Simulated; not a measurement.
All-electron atom: As4+ in [Ar] 3d10 4s1 (the NIST ground configuration).

Calculated with a radial shooting solver on a logarithmic mesh with Libxc functionals: non-relativistic Kohn-Sham, exchange-only PBE, spin-polarised, spherical densities, point nucleus; open shells are filled with parallel spins first.

Energy parts (Ry):
total: -4460.38633
kinetic: 4460.38633
electron-nucleus: -10569.40833
Hartree: 1808.41721
exchange: -159.78154

Orbitals (lengths in bohr, moments of r in powers of bohr; <r^-3> diverges for s and p1/2):
orbital,occ.,eigenvalue (Ry),<r^-3>,<1/r>
1s up,1,-851.9021,-,32.50
1s down,1,-851.8950,-,32.50
2s up,1,-109.9575,-,7.162
2s down,1,-109.9539,-,7.162
2p up,3,-98.72672,1041,7.137
2p down,3,-98.72250,1041,7.137
3s up,1,-17.07809,-,2.329
3s down,1,-17.06524,-,2.331
3p up,3,-13.28465,143.2,2.211
3p down,3,-13.26958,143.4,2.214
3d up,5,-6.62220,17.14,1.925
3d down,5,-6.59870,17.26,1.932
4s up,1,-4.13939,-,0.7731
4s down,0,-3.99724,-,0.7774

The highest occupied level is 4s up at -56.319 eV. Virial ratio -V/T = 2.00000. The density falls to 0.001 e/bohr^3 at r = 2.87 bohr. Summed over all electrons, <r^2> = 12.73 bohr^2, which gives a Langevin (diamagnetic) susceptibility term of -10.1 x 10^-6 cm^3/mol. The electron density at the nucleus is 2.471e+04 e/bohr^3. Spin moment in Bohr magnetons: 1. The spin density at the nucleus is 21.42 e/bohr^3 (1s 0.12, 2s 0.07, 3s -0.17, 4s 21.39), a Fermi contact field of 1.12e+03 T.

The run behind this took 0.14 s on one thread (processor not recorded).
